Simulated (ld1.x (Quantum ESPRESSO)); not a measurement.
Which change was made? (Po, TM)

ld1.x (Quantum ESPRESSO) 7.5 input, shortened:

```
&input
   title='Po', zed=84., rel=1, dft='PBE', iswitch=3,
   config='[Xe] 4f14 5d10 6s2 6p2'
 /
 &inputp
   pseudotype=2, tm=.true., lloc=1,
   nlcc=.false.
 /
3
6S  1  0   2.00   0.00  1.65  1.65  0.0
5D  3  2  10.00   0.00  1.50  1.50  0.0
6P  2  1   2.00   0.00  1.65  1.65  0.0
 &test
   configts(1)='5d10 6s2 6p2'
 /
```

Cutoffs, loose and tight: the cutoffs (Ry, on a coarse ladder) from which the occupation-weighted sum of valence levels, in a spherical-Bessel basis at the reference potential, stays within 10 and 1 mRy of its value at 400 Ry. They do not see the model core or the augmentation charge, which bear on the density cutoff. Test errors are all-electron minus pseudo excitation energies from the reference, over the configurations 5d10 6s2 6p4; 5d10 6s2 6p3; 5d10 6s2 6p1; 5d10 6s2 6p3.5; 5d9 6s2 6p4; 5d10 6s0 6p6; 5d10 6s1 6p5; variants that change the core or the reference have their own tests. The largest error is taken over the tests solved by every variant that gives reliable tests at all, those not shown here included: 5d10 6s0 6p6; 5d10 6s1 6p5; 5d10 6s2 6p1; 5d10 6s2 6p3; 5d10 6s2 6p3.5; 5d10 6s2 6p4.

The base gives: outcome: generated; cutoff, loose: 80 Ry; cutoff, tight: 140 Ry; bound ghosts: s; largest test error (meV): +50.

(1) After one change the result is: outcome: generated; cutoff, loose: 60 Ry; cutoff, tight: 100 Ry; bound ghosts: none; largest test error (meV): -33. Which change was it?
A. wave 6p (bound): rc 1.65 bohr becomes 6p (bound): rc 1.78 bohr
B. wave 6p (bound): rc 1.65 bohr becomes 6p (bound): rc 2.32 bohr
C. wave 6p (bound): rc 1.65 bohr becomes 6p (bound): rc 1.10 bohr

## Answers

(1) B. The others give: wave 6p (bound): rc 1.65 bohr becomes 6p (bound): rc 1.78 bohr → outcome: generated; cutoff, loose: 60 Ry; cutoff, tight: 110 Ry; bound ghosts: s; largest test error (meV): +33 | wave 6p (bound): rc 1.65 bohr becomes 6p (bound): rc 1.10 bohr → outcome: failed: invmat: error in DGETRF.

Timing: 4 timed runs behind this (1 unconverged or failed) lasted 0.16 to 3 s of wall time each, on one thread (processor not recorded).
